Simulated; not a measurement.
Cs III, configuration [Kr] 4d10 5s2 5p5. Method: Dirac Kohn-Sham, PBE, spin-unpolarised, spherical densities, point nucleus; open shells fill j = l - 1/2 first; computed with a radial shooting solver on a logarithmic mesh with Libxc functionals.

Unscreened Slater integrals over Kohn-Sham orbitals (hartree). Large and small components are both included.

\begin{tabular}{lr}
integral & value \\ \hline
F0(5p3/2,5p3/2) & 0.44718 \\
F2(5p3/2,5p3/2) & 0.24197 \\
F0(5p3/2,5p1/2) & 0.45589 \\
G2(5p3/2,5p1/2) & 0.24539 \\
F0(5p3/2,5s1/2) & 0.48113 \\
G1(5p3/2,5s1/2) & 0.31805 \\
F0(5p3/2,4d5/2) & 0.55892 \\
F2(5p3/2,4d5/2) & 0.15664 \\
G1(5p3/2,4d5/2) & 0.045941 \\
G3(5p3/2,4d5/2) & 0.043895 \\
F0(5p1/2,5p1/2) & 0.46531 \\
F0(5p1/2,5s1/2) & 0.49274 \\
G1(5p1/2,5s1/2) & 0.33541 \\
F0(5p1/2,4d5/2) & 0.57898 \\
G3(5p1/2,4d5/2) & 0.049608 \\
F0(5s1/2,5s1/2) & 0.52705 \\
F0(5s1/2,4d5/2) & 0.64325 \\
G2(5s1/2,4d5/2) & 0.076030 \\
F0(4d5/2,4d5/2) & 1.0736 \\
F2(4d5/2,4d5/2) & 0.54541 \\
F4(4d5/2,4d5/2) & 0.36341 \\
\end{tabular}

Run time: the run behind this needed 0.12 s (wall time) on one thread (processor not recorded).
